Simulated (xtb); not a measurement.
A geometry relaxed with GFN2-xTB (xtb), charge 0, multiplicity 1:

```xyz
11

C     -1.4114     0.0876    -0.1842
C     -0.1002    -0.6297    -0.4859
Si     1.4299     0.3523     0.0728
H     -1.4480     1.0507    -0.6892
H     -1.5169     0.2627     0.8845
H     -2.2651    -0.5020    -0.5168
H     -0.1095    -1.6065     0.0021
H     -0.0411    -0.8250    -1.5587
H      2.6358    -0.4104    -0.2563
H      1.3664     0.5755     1.5192
H      1.4599     1.6447    -0.6161
```

Task: Write the SMILES and the bond lengths and angles.

Result: `CC[SiH3]`
Bond lengths (Å): C1–C2 1.525, C1–H4 1.088, C1–H5 1.088, C1–H6 1.089, C2–Si3 1.902, C2–H7 1.092, C2–H8 1.092, Si3–H9 1.464, Si3–H10 1.465, Si3–H11 1.465. Angles (°): C2–C1–H4 110.7, C2–C1–H5 110.7, C2–C1–H6 111.0, H4–C1–H5 108.1, H4–C1–H6 108.1, H5–C1–H6 108.1, C1–C2–Si3 113.0, C1–C2–H7 109.0, C1–C2–H8 109.0, Si3–C2–H7 109.7, Si3–C2–H8 109.7, H7–C2–H8 106.2, C2–Si3–H9 109.1, C2–Si3–H10 109.5, C2–Si3–H11 109.5, H9–Si3–H10 109.7, H9–Si3–H11 109.7, H10–Si3–H11 109.3.
